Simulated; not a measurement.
`[C]#C[SiH](F)F` radical. The species carries charge 0 and has multiplicity 2.

```xyz
6

C     0.0976   -1.0813    2.2300
C     0.0297   -0.5659    1.1362
Si    0.0134    0.2572   -0.4776
F    -1.3458    1.0470   -0.6321
F     0.0671   -0.8426   -1.6101
H     1.1380    1.1856   -0.6464
```

Question: List the harmonic frequencies (cm⁻¹, unscaled) at PBE0-D4/def2-TZVP. (An estimate is asked.)

Answer: The calculation gave: 119, 146, 295, 316, 397, 650, 831, 835, 906, 980, 2175, 2318.

Question: Is this a minimum?

Answer: Yes, all 12 modes are real.

Question: Give the ideal-gas thermochemistry at 298.15 K and 1 bar (rigid rotor, harmonic oscillator; point group Cs, symmetry number 1).

Answer: Zero-point energy 59.6 kJ/mol; H(298) − E = 77.0 kJ/mol; entropy 324.8 J/(mol·K), of which translation 165.1, rotation 109.7, vibration 44.2, electronic 5.8; G(298) − E = -19.8 kJ/mol.

Question: Rotational constants (cm⁻¹)?

Answer: 0.2321, 0.1054, 0.07983.

Wall-clock times of runs on this molecule (6 atoms): PBE0-D4/def2-TZVP relaxation, 30 s; PBE0-D4/def2-TZVP vibrational analysis, 46 s. They ran on 4 threads (processor not recorded). The program was a development build.
